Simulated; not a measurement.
Po I, 84 electrons, occupied as [Hg] 6p4 (the NIST ground configuration). Calculated with a radial shooting solver on a logarithmic mesh with Libxc functionals: scalar-relativistic Kohn-Sham, BLYP, spin-polarised, spherical densities, finite nucleus; open shells are filled with parallel spins first (spin-orbit coupling, left out, can overturn this in heavy ions); Fermi nuclear charge, rms radius 5.5628 fm.

Radial electron density D(r) = 4 pi r^2 rho(r):

```
   r/bohr * D(r) (the largest magnitude, 159, reaches the edge; | marks zero)
 0.001105 |     *
 0.001497 |       *
 0.002045 |           *
 0.002772 |                 *
 0.003787 |                        *
 0.005132 |                               *
 0.007011 |                                     *
 0.009502 |                                        *
  0.01298 |                                       *
  0.01759 |                                    *
  0.02404 |                                     *
  0.03257 |                                             *
   0.0445 |                                                      *
  0.06031 |                                                   *
   0.0824 |                                           *
   0.1117 |                                                *
   0.1526 |                                                 *
   0.2068 |                                *
   0.2825 |                                *
   0.3828 |                                 *
   0.5188 |                  *
   0.7088 |          *
   0.9606 |       *
    1.312 |   *
    1.779 | *
     2.43 |*
    3.293 *
    4.499 *
    6.097 *
    8.329 *
```

D(r) has 4 maxima, at r = 0.0101, 0.0482, 0.133, 0.340 bohr, and minima at 0.0198, 0.0851, 0.241 bohr, inside which lie 1.86, 10.92, 30.03 electrons.

Cost: the run behind this needed 0.32 s on one thread (processor not recorded).
